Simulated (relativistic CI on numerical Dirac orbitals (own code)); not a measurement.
# Hyperfine structure of Pa LXXIII, mass number 231

Method of calculation: Dirac-Coulomb-Breit CI, KLI orbitals optimised for each configuration, a model potential for QED, unscaled Slater integrals (own radial code, finite nucleus).

Configurations in the expansion (outside the closed core [Ne]): 3s²3p⁶3d, 3s²3p⁵3d², 3s3p⁶3d², 3s²3p⁶4s, 3s²3p⁶4p, 3s²3p⁶4d, 3s²3p⁵3d4s, 3s²3p⁶4f, 3s²3p⁵3d4p, 3p⁶3d³, 3p⁵3d⁴, 3p⁵3d³4s. Double excitations out of closed p, d and f shells are left out; levels of such configurations are missing from the list, as are those of other unlisted configurations, and high levels can miss mixing partners. These lack a partner that the ground configuration has and come out too high: 3s²3p⁵3d4p.

Nuclear spin I = 3/2, μ = 1.99 μN, Q = -1.72 b (tables of Stone and Pyykkö). The electronic factors are computed for point nuclear moments, without core polarisation or the Bohr-Weisskopf and QED corrections.

| Level | E (eV) | A (GHz) | B (GHz) |
| --- | --- | --- | --- |
| 3s²3p⁶3d ²D3/2 | 0.000 | 314 | -290 |
| 3s²3p⁶3d ²D5/2 | 202.566 | 118.4 | -322 |
| 3s²3p⁵3d² ⁴D°1/2 | 338.832 | 60.01 |  |
| 3s²3p⁵3d² ⁴G°9/2 | 532.279 | 303.5 | 1460 |
| 3s²3p⁵3d² ²H°11/2 | 546.250 | 293.8 | 1010 |

Levels with J = 0, under 50 % of one LS term, or S terms without an open s electron are left out. Small factors come from cancelling terms and can be off by tens of per cent or more.

At this charge energies of transitions that change n are usually good to better than 1 %, and those within a shell (Δn = 0) to a few per cent.

Task: Give the hyperfine levels of 3s²3p⁶3d ²D3/2 relative to its centre of gravity.

Result: With K = F(F + 1) − I(I + 1) − J(J + 1), E = AK/2 + B[¾K(K + 1) − I(I + 1)J(J + 1)]/[2I(2I − 1)J(2J − 1)]: F = 0: -1540, F = 1: -936, F = 2: -17.67, F = 3: 633.8 GHz.

LS names give the leading component of a level, which can be under half, so a name can repeat, a term be missing and a line seem to break the LS rules.

Timing: the run behind this needed 0.36 s of wall time on one thread of Intel Xeon 6975P-C (Granite Rapids). The host was shared, so the time is rough.
